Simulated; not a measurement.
Reactions of `CC1[SiH2]C[SiH2]1`.

Computed with an electronic-structure code on PBE0-D4/def2-TZVP structures; ΔE is electronic, products minus reactants. CBS: MP2 limit from def2 TZ/QZ plus the TZ coupled-cluster correction, frozen cores. This one scheme is used for every species, atoms too. For atomizations the MP2-based limit and the directly extrapolated one differ by several kJ/mol either way, and by 10 to 25 for some Ge, Se and Sn compounds, so smaller differences from it don't rank the levels. Open shells (•) are unrestricted, without spin–orbit coupling. Spin–orbit coupling would lower the free atoms: a little for C, Si. One conformer a species, not always the lowest.

**Question.** Order these by ΔE at CCSD(T)/CBS, lowest first. (Best estimate.)
A. `CC1[SiH2]C[SiH2]1` + H–F → `FC1[SiH2]C[SiH2]1` + CH₄
B. `CC1[SiH2]C[SiH2]1` → `C=C[SiH2][SiH2]C`
C. `CC1[SiH2]C[SiH2]1` → `C1C[SiH2][SiH2]C1`
D. `CC1[SiH2]C[SiH2]1` → `CC1([SiH3])C[SiH2]1`
E. `CC1[SiH2]C[SiH2]1` → 3 C• + 10 H• + 2 Si•
F. `CC1[SiH2]C[SiH2]1` → `[SiH3]CC1C[SiH2]1`
G. `CC1[SiH2]C[SiH2]1` → `C=C([SiH3])[SiH2]C`
H. `CC1[SiH2]C[SiH2]1` + `OCC(F)(F)F` → `COCC(F)(F)F` + `C1[SiH2]C[SiH2]1`

**Answer.** C (-2.6 kJ/mol), H (+35.3 kJ/mol), G (+45.3 kJ/mol), B (+54.1 kJ/mol), A (+71.0 kJ/mol), D (+116.7 kJ/mol), F (+135.0 kJ/mol), E (+5443.9 kJ/mol).

Largest T1 diagnostic: 0.012, for `FC1[SiH2]C[SiH2]1`.

Wall times of runs on species here (2 to 15 atoms): PBE0-D4/def2-TZVP relaxation (12 runs), 0.76 to 48 s each; PBE0-D4/def2-TZVP vibrational analysis (8 runs), 1.2 s to 6 min each. They ran on 2 to 4 threads of various AMD EPYC, Arm Neoverse and Intel Xeon processors (where recorded). Some hosts were shared with other jobs. The program was a development build.
